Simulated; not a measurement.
Q: All-electron atom: Og I in [Rn] 5f14 6d10 7s2 7p6 (a chosen configuration; the ground configuration is not known). Calculated with a radial shooting solver on a logarithmic mesh with Libxc functionals: scalar-relativistic Kohn-Sham, PBE, spin-unpolarised, spherical densities, point nucleus; hard spherical wall at 7 bohr. Some entries of the table are withheld. Estimate them.

orbital  occ.  eigenvalue (hartree)  <1/r> (bohr^-1)
1s          2             -8307.734            229.9
2s          2             -1742.666            53.72
2p          6             -1231.815              (1)
3s          2             -472.9371              (2)
3p          6             -338.1615            13.25
3d         10             -269.5759            11.78
4s          2             -139.2988            7.967
4p          6             -96.00878            6.066
4d         10             -69.99012            5.388
4f         14             -46.95196            5.006
5s          2             -38.59529            3.771
5p          6             -24.04640            2.937
5d         10             -14.36257            2.518
6s          2              -8.30714            1.769
5f         14              -5.66287            2.112
6p          6              -4.09121            1.331
6d         10              -1.30679           0.9986
7s          2              -1.03863           0.7371
7p          6              -0.24862           0.4712
7d          0               0.13460           0.2947
6f          0               0.28113           0.3142

A: 
(1) 2p <1/r> (bohr^-1): 33.77
(2) 3s <1/r> (bohr^-1): 18.52

Run time: the calculation behind this took 0.23 s of wall time on one thread (processor not recorded).
